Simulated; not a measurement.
Species: Mc. Configuration: [Rn] 5f14 6d10 7s2 7p3 (a chosen configuration; the ground configuration is not known). Method: scalar-relativistic Kohn-Sham, r2SCAN, spin-polarised, spherical densities, finite nucleus; open shells are filled with parallel spins first (spin-orbit coupling, left out, can overturn this in heavy ions); meta-GGA in the generalised Kohn-Sham scheme; Fermi nuclear charge, rms radius 6.1 fm (estimated from 0.836 A^(1/3) + 0.57 fm); computed with a radial shooting solver on a logarithmic mesh with Libxc functionals.

Local quantities along the radius. ELF = 1/(1 + alpha^2) is the electron localisation function; alpha = (tau - tau_W)/tau_unif compares the Pauli kinetic energy density with that of the uniform gas (summed over spins); r v_xc is r times the local exchange-correlation potential of spin up (hartree bohr, multiplicative part alone). tau is taken from the large components.

r (bohr)	ELF	alpha	r v_xc
0.0008282	1.000	0.01476	-0.2314
0.001141	1.000	0.01996	-0.2718
0.001571	0.999	0.02846	-0.3201
0.002163	0.998	0.04346	-0.3758
0.002979	0.995	0.07251	-0.4383
0.004102	0.982	0.1351	-0.5078
0.005649	0.925	0.2841	-0.5850
0.00778	0.707	0.6432	-0.5960
0.01071	0.393	1.244	-0.5368
0.01475	0.363	1.326	-0.6834
0.02032	0.612	0.7964	-0.8712
0.02798	0.758	0.5651	-1.029
0.03853	0.603	0.8109	-1.058
0.05307	0.347	1.373	-0.9642
0.07367	0.588	0.8366	-1.381
0.1014	0.657	0.7218	-1.528
0.1397	0.343	1.383	-1.248
0.1924	0.621	0.7813	-1.793
0.2649	0.610	0.7989	-1.731
0.3649	0.305	1.509	-1.292
0.5025	0.650	0.7338	-1.886
0.692	0.489	1.023	-1.644
0.9529	0.483	1.034	-1.551
1.312	0.565	0.8781	-1.446
1.807	0.480	1.042	-1.279
2.489	0.505	0.9892	-1.219
3.427	0.627	0.7707	-1.056
4.72	0.512	0.9761	-0.7543
6.5	0.131	2.572	-0.1226
8.951	0.005	14.26	-0.1493

On this mesh the ELF has minima near r = 0.013, 0.053, 0.14, 0.36, 0.81, 2.1 bohr, which separate the shells, and maxima near 0.028 (0.76), 0.086 (0.69), 0.23 (0.70), 0.50 (0.65), 1.3 (0.56), 3.4 (0.63).

Timing: the run behind this took 0.3 s of wall time on one thread (processor not recorded).
